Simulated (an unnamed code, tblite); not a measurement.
Species of one formula, C3H8Si (singlet), each relaxed with r2SCAN-D4/def2-SVP in the unnamed code.

The xTB rows come from tblite. Correlated methods freeze 8 core orbitals.

Other spin states weren't relaxed.

A: SiH2Me(vinyl) (C3H8Si)

B: Si(eta1-allyl)H3 (C3H8Si)

Q: Estimate their order by electronic energy at CCSD(T)/def2-TZVP, counted from the lowest.

A: A (0.00) < B (0.36), in eV.

Q: Do the other levels pick the same lowest one?

A: Not GFN1-xTB, GFN2-xTB. Energies above each level's lowest (eV):

```tsv
level	A	B
GFN1-xTB	0.07	0.00
GFN2-xTB	0.35	0.00
HF/def2-TZVP	0.00	0.36
PBE-D4/def2-SVP	0.00	0.26
PBE-D4/def2-TZVP	0.00	0.33
r2SCAN-D4/def2-TZVP	0.00	0.37
PBE0-D4/def2-SVP	0.00	0.27
PBE0-D4/def2-TZVP	0.00	0.34
r2SCAN0-D4/def2-TZVP	0.00	0.36
BHLYP-D4/def2-TZVP	0.00	0.36
CAM-B3LYP-D4/def2-TZVP	0.00	0.34
RPA@PBE/def2-TZVP	0.00	0.34
MP2/def2-TZVP	0.00	0.36
CCSD/def2-TZVP	0.00	0.36
CCSD(T)/def2-TZVP	0.00	0.36
```
Point groups (tolerance 0.1 Å): A not assigned, B not assigned.
